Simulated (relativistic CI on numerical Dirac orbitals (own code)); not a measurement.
Cn XC: q coefficients and field-shift factors

Method of calculation: Dirac-Coulomb-Breit CI, orbitals from a KLI potential per configuration, derivatives by finite differences, unscaled Slater integrals, QED left out (own radial code, finite nucleus).

Configurations in the expansion (outside the closed core [Ne]): 3s2 3p6 3d5, 3s2 3p5 3d6, 3s2 3p4 3d7, 3s 3p6 3d6, 3p6 3d7, 3s 3p5 3d7, 3s2 3p6 3d4 4s, 3s2 3p6 3d3 4s2. Levels of other configurations are missing.

With x = (α/α₀)² − 1 an excitation energy changes as ω = ω₀ + qx; K = 2q/ω₀ is the relative enhancement. Terms are leading LS components, so labels can repeat. The field-shift factor is F = δν/δ⟨r²⟩ for the transition from the lowest level.

Lowest level 3s2 3p6 3d5 2D_5/2.

```
              Level  ω₀ (cm⁻¹)   q (cm⁻¹)     K  F (GHz/fm²)
 3s2 3p6 3d5 4P_5/2    3828496  4.204e+06   2.2         1120
3s2 3p6 3d5 2H_11/2    3944004  4.117e+06  2.09         1130
 3s2 3p6 3d5 4G_7/2    3959258  4.172e+06  2.11         1120
 3s2 3p6 3d5 4D_3/2    4009524  4.209e+06   2.1         1130
 3s2 3p6 3d5 2G_9/2    4051481  4.157e+06  2.05         1130
 3s2 3p6 3d5 2D_5/2    4124200  4.182e+06  2.03         1130
 3s2 3p6 3d5 2G_7/2    4177291  4.181e+06     2         1130
 3s2 3p6 3d5 2S_1/2    4226160  4.226e+06     2         1130
 3s2 3p6 3d5 2D_3/2    4479666   4.24e+06  1.89         1160
 3s2 3p6 3d5 6S_5/2    7782008  8.414e+06  2.16         2250
3s2 3p6 3d5 4G_11/2    7867458  8.333e+06  2.12         2250
 3s2 3p6 3d5 4D_7/2    7896011  8.388e+06  2.12         2250
 3s2 3p6 3d5 4G_9/2    7907376  8.356e+06  2.11         2250
3s2 3p6 3d5 2I_13/2    7907853  8.284e+06   2.1         2250
 3s2 3p6 3d5 4D_1/2    8025256  8.428e+06   2.1         2250
 3s2 3p6 3d5 2F_5/2    8029321  8.392e+06  2.09         2250
 3s2 3p6 3d5 4P_3/2    8031853  8.421e+06   2.1         2260
 3s2 3p6 3d5 2H_9/2    8086112  8.371e+06  2.07         2270
 3s2 3p6 3d5 2G_7/2    8116044  8.359e+06  2.06         2250
 3s2 3p6 3d5 2D_3/2    8157042  8.385e+06  2.06         2250
 3s2 3p6 3d5 4F_5/2    8179606  8.418e+06  2.06         2270
 3s2 3p6 3d5 2G_7/2    8248383  8.381e+06  2.03         2270
 3s2 3p6 3d5 4P_1/2    8269323   8.42e+06  2.04         2260
```

At this charge energies of transitions that change n are usually good to better than 1 %, and those within a shell (Δn = 0) to a few per cent.
